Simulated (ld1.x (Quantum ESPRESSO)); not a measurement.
## V: TM pseudisation with BP86, scalar-relativistic reference atom.

ld1.x (Quantum ESPRESSO) 7.5 input, shortened:

```
&input
   title='V', zed=23., rel=1, dft='BP', iswitch=3,
   config='[Ar] 3d3 4s1 4p0 4f-2'
 /
 &inputp
   pseudotype=2, tm=.true., lloc=0,
   nlcc=.true., new_core_ps=.true., rcore=0.60
 /
4
3P  2  1   6.00   0.00  1.35  1.35  0.0
3D  3  2   3.00   0.00  1.65  1.65  0.0
4F  4  3  -2.00   0.40  1.45  1.45  0.0
3S  1  0   2.00   0.00  1.05  1.05  0.0
 &test
   configts(1)='3s2 3p6 3d3 4s1 4p0'
 /
```

Occupied shells without a wave of their own: 4s. They enter only through the test configuration that unscreens the potential, and ld1.x also counts them in the model core charge.

All-electron outer shells of the reference configuration (BP86, scalar-relativistic, ld1.x):

```json
{"shell": "2p", "level (eV)": "-511.05", "outermost node (bohr)": "–", "outermost maximum (bohr)": "0.21"}
{"shell": "3s", "level (eV)": "-77.95", "outermost node (bohr)": "0.38", "outermost maximum (bohr)": "0.82"}
{"shell": "3p", "level (eV)": "-51.77", "outermost node (bohr)": "0.35", "outermost maximum (bohr)": "0.84"}
{"shell": "3d", "level (eV)": "-12.79", "outermost node (bohr)": "–", "outermost maximum (bohr)": "0.90"}
{"shell": "4s", "level (eV)": "-11.10", "outermost node (bohr)": "1.17", "outermost maximum (bohr)": "2.59"}
{"shell": "4p", "level (eV)": "-6.98", "outermost node (bohr)": "1.29", "outermost maximum (bohr)": "3.16"}
```

(1) Estimate the cutoffs (Ry, on a coarse ladder) from which the occupation-weighted sum of valence levels, in a spherical-Bessel basis at the reference potential, stays within 10 and 1 mRy of its value at 400 Ry.

(2) What does a ghost test show?

(3) Which valence shell sets the plane-wave cutoff?

(4) Tests: 3s2 3p6 3d3 4s2 4p0; 3s2 3p6 3d3 4s0 4p0; 3s2 3p6 3d2 4s0 4p0; 3s1 3p6 3d3 4s2 4p0; 3s2 3p6 3d4 4s1 4p0; 3s2 3p6 3d3 4s1 4p1; 3s2 3p6 3d3 4s0 4p2. Which has the largest error in its energy relative to the reference configuration, and how large is it?

## Answers

(1) 120 Ry and 230 Ry.

(2) No extra level below or beside the all-electron valence levels (p, d, f, s tested).

(3) 3s: its level needs 160 Ry to come within 1 mRy, against 110 Ry for 4s.

(4) 3s2 3p6 3d2 4s0 4p0, with -677 meV (all-electron minus pseudo) on +43.34 eV.

ld1.x takes every shell without a wave as core, so the model core holds the 4s electrons as well and exchange and correlation see them twice. This cancels in the reference configuration, but the file is broken for other ones, and its errors say nothing about a proper core correction.

Cost: the calculation behind this took 1.6 s of wall time on one thread (processor not recorded).
